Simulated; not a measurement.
The numbers below are computed, except where a source is named.
Ne, configuration [Ne]. Code: a radial shooting solver on a logarithmic mesh with Libxc functionals. Model: scalar-relativistic Kohn-Sham, exchange-only LDA, spin-polarised, spherical densities, finite nucleus; Fermi nuclear charge, rms radius 3.0055 fm.

Normalised radial functions P(r) = r R(r), r in bohr:

```
   r/bohr * 2s, o 2p (the largest magnitude, 1.05, reaches the edge; | marks zero, & curves that meet)
 0.006888                             o *
 0.009409                             o  *
  0.01296                             o   *
   0.0177                             o     *
  0.02438                             o      *
  0.03357                             |o       *
  0.04587                             |o         *
  0.06316                             | o         *
  0.08698                             |   o       *
   0.1188                             |     o    *
   0.1636                             |      * o
   0.2236                            *|            o
   0.3079                  *          |                 o
    0.424        *                    |                     o
   0.5792  *                          |                        o
   0.7977  *                          |                       o
    1.099        *                    |                   o
    1.501                *            |             o
    2.067                       *     |       o
    2.823                           * |   o
    3.888                             *o
```

2s: eigenvalue -34.577 eV, 1 radial node at r = 0.219 bohr, <r> = 0.904 bohr, 90 % of the charge inside 1.46 bohr. 2p: eigenvalue -12.043 eV, 0 radial nodes, <r> = 0.990 bohr, 90 % of the charge inside 1.76 bohr.

Time and hardware: the calculation behind this needed 6.1 s of wall time on one thread (processor not recorded).
